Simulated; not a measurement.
Reactions of `[OH][Al]([Cl])[Br]`.

Isolated molecules relaxed with PBE0-D4/def2-TZVP; ΔE leaves out vibrations. CBS: MP2 limit from def2 TZ/QZ plus the TZ coupled-cluster correction, frozen cores. This one scheme is used for every species. DFT in def2-TZVPP. For Br outer-core shells are correlated without core-valence functions, which leaves a few kJ/mol of doubt a bond. Scalar relativity is left out up to krypton. Each species was taken in one conformer, which may not be the lowest.

| reaction | CCSD(T)/CBS(def2) (kJ/mol) |
| --- | --- |
| `[OH][Al]([Cl])[Br]` + `C[S][Zn][NH2]` → `[NH2][Al]([Cl])[Br]` + `C[S][Zn][OH]` | 14 |
| `[OH][Al]([Cl])[Br]` + H₂O → `[OH][Al]([OH])[Cl]` + HBr | ? |
| `[OH][Al]([Cl])[Br]` + HBr → `[Cl][Al]([Br])[Br]` + H₂O | ? |
| `[OH][Al]([Cl])[Br]` + `O[SiH3]` → `[OH][Al]([Br])[O][SiH3]` + HCl | ? |
| `[OH][Al]([Cl])[Br]` + `CB(F)O[SiH3]` → `[CH3][Al]([Cl])[Br]` + `OB(F)O[SiH3]` | 8 |
| `[OH][Al]([Cl])[Br]` + `O[SiH3]` → `[SiH3][O][Al]([Cl])[Br]` + H₂O | -26 |
| `[OH][Al]([Cl])[Br]` + CH₃OH → `C[O][Al]([OH])[Br]` + HCl | 26 |
| `[OH][Al]([Cl])[Br]` + `CB(O[SiH3])O[SiH3]` → `[OH][Al]([Br])[O][SiH3]` + `CB(Cl)O[SiH3]` | 31 |
| `[OH][Al]([Cl])[Br]` + HBr → `[OH][Al]([Br])[Br]` + HCl | -1 |
| `[OH][Al]([Cl])[Br]` + `O[SiH3]` → `[OH][Al]([Cl])[O][SiH3]` + HBr | 1 |

Q: Fill in the missing values. (Best estimate.)

A: the program gave: `[OH][Al]([Cl])[Br]` + H₂O → `[OH][Al]([OH])[Cl]` + HBr: +27.2 kJ/mol; `[OH][Al]([Cl])[Br]` + HBr → `[Cl][Al]([Br])[Br]` + H₂O: -24.6 kJ/mol; `[OH][Al]([Cl])[Br]` + `O[SiH3]` → `[OH][Al]([Br])[O][SiH3]` + HCl: +0.5 kJ/mol.

Largest T1 diagnostic: 0.015, for `C[S][Zn][OH]`.

Wall times of runs on species here (2 to 15 atoms): PBE0-D4/def2-TZVPP single point (21 runs), 0.2 to 7 s each on 2 to 4 threads, plus one NVIDIA H100 GPU for one of the runs; PBE0-D4/def2-TZVP vibrational analysis (19 runs), 0.8 s to 5 min each on 2 to 4 threads. They ran on various AMD EPYC, Arm Neoverse and Intel Xeon processors (where recorded). Some hosts and some GPUs were shared, so the times are rough. The program was a development build.
